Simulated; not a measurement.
Pt II, 77 electrons, occupied as [Xe] 4f14 5d8 6d1 (not the ground configuration). Calculated with a radial shooting solver on a logarithmic mesh with Libxc functionals: Dirac Kohn-Sham, PBE, spin-unpolarised, spherical densities, finite nucleus; open shells are shared between the two j in proportion to 2j + 1; Fermi nuclear charge, rms radius 5.427 fm.

Normalised radial functions P(r) = r R(r) (large component), r in bohr:

r,5p3/2,5d3/2
0.001048,0.0015,0.0000
0.001455,0.0027,0.0000
0.00202,0.0050,0.0001
0.002804,0.0090,0.0002
0.003893,0.0162,0.0004
0.005404,0.0286,0.0009
0.007502,0.0493,0.0021
0.01041,0.0821,0.0047
0.01446,0.1302,0.0104
0.02007,0.1923,0.0224
0.02786,0.2550,0.0464
0.03867,0.2830,0.0900
0.05369,0.2193,0.1578
0.07453,0.0199,0.2386
0.1035,-0.2599,0.2851
0.1436,-0.3978,0.2136
0.1994,-0.1439,-0.0274
0.2768,0.3816,-0.3282
0.3842,0.5694,-0.4092
0.5334,0.0220,-0.0904
0.7345,-0.7753,0.4379
1.02,-1.1038,0.8310
1.415,-0.8011,0.8579
1.965,-0.3421,0.6113
2.728,-0.0828,0.3102
3.786,-0.0099,0.1058
5.256,-0.0005,0.0219
7.297,0.0000,0.0023
10.13,0.0000,0.0001
14.06,0.0000,0.0000
19.52,0.0000,0.0000

5p3/2: eigenvalue -67.713 eV, 3 radial nodes at r = 0.0764, 0.219, 0.538 bohr, <r> = 1.13 bohr, 90 % of the charge inside 1.64 bohr. 5d3/2: eigenvalue -21.795 eV, 2 radial nodes at r = 0.194, 0.565 bohr, <r> = 1.53 bohr, 90 % of the charge inside 2.35 bohr.

Timing: the calculation behind this took 0.18 s on one thread (processor not recorded).
